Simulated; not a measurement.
C13H17LaN2⁺, that is LaCp2(fmdMe) with one electron fewer. The state is a doublet with charge 1. Geometry r2SCAN-D4/def2-SVP, that of the neutral singlet; atoms count from 1.

Cartesian coordinates in Å:
```
La 0.117 0.440 -0.057
C 0.585 0.675 2.748
C -0.488 1.567 2.489
C 0.015 2.651 1.719
C 1.403 2.430 1.506
C 1.754 1.208 2.142
H 0.525 -0.251 3.323
H -1.515 1.452 2.844
H -0.553 3.523 1.386
H 2.083 3.100 0.976
H 2.754 0.771 2.186
C -0.476 0.226 -2.840
C 0.938 0.334 -2.784
C 1.264 1.650 -2.354
C 0.048 2.357 -2.150
C -1.026 1.477 -2.449
H -1.041 -0.657 -3.145
H 1.650 -0.451 -3.049
H 2.270 2.061 -2.242
H -0.041 3.403 -1.848
H -2.089 1.728 -2.419
N 0.639 -2.016 0.149
C 1.619 -3.071 0.148
C -0.640 -2.323 0.315
N -1.579 -1.386 0.317
C -2.953 -1.772 0.508
H 2.164 -3.119 -0.813
H 1.160 -4.065 0.317
H 2.378 -2.919 0.937
H -0.933 -3.392 0.456
H -3.382 -1.310 1.416
H -3.067 -2.869 0.609
H -3.584 -1.451 -0.341
```

In the def2 sets La takes a core potential; there is no spin–orbit coupling. Single mean-field runs in def2-TZVP are fitted with def2-universal-jkfit.

**Question.** Estimate the Mulliken populations of the heavy atoms from the PBE0/def2-TZVP orbitals of the program.

**Answer.** 
```tsv
atom	charge (e)	spin (α − β)	d electrons
La1	1.07	-0.04	1.31
C2	-0.19	-0.01	–
C3	-0.21	0.04	–
C4	-0.20	0.02	–
C5	-0.19	0.00	–
C6	-0.20	0.05	–
C12	-0.19	-0.01	–
C13	-0.20	0.03	–
C14	-0.20	0.03	–
C15	-0.18	-0.01	–
C16	-0.20	0.06	–
N22	-0.20	0.48	–
C23	-0.31	-0.03	–
C24	0.11	-0.19	–
N25	-0.20	0.48	–
C26	-0.31	-0.03	–
```
Mulliken values and Mayer orders depend strongly on the basis.

**Question.** Where does the spin sit?

**Answer.** Summed by element: La -0.04, C -0.06, H 0.14, N 0.96, of 1 unpaired in all. Largest on single atoms: N25 0.48, N22 0.48, C24 -0.19.

**Question.** And the Mayer bond orders between bonded heavy atoms (over 0.3)?

**Answer.** La1–N22 0.38 (2.52 Å); La1–N25 0.37 (2.52 Å); C2–C3 1.27 (1.42 Å); C2–C6 1.25 (1.42 Å); C3–C4 1.25 (1.42 Å); C4–C5 1.27 (1.42 Å); C5–C6 1.26 (1.42 Å); C12–C13 1.27 (1.42 Å); C12–C16 1.25 (1.42 Å); C13–C14 1.25 (1.42 Å); C14–C15 1.27 (1.42 Å); C15–C16 1.27 (1.42 Å); N22–C23 0.94 (1.44 Å); N22–C24 1.35 (1.33 Å); C24–N25 1.35 (1.33 Å); N25–C26 0.94 (1.44 Å).
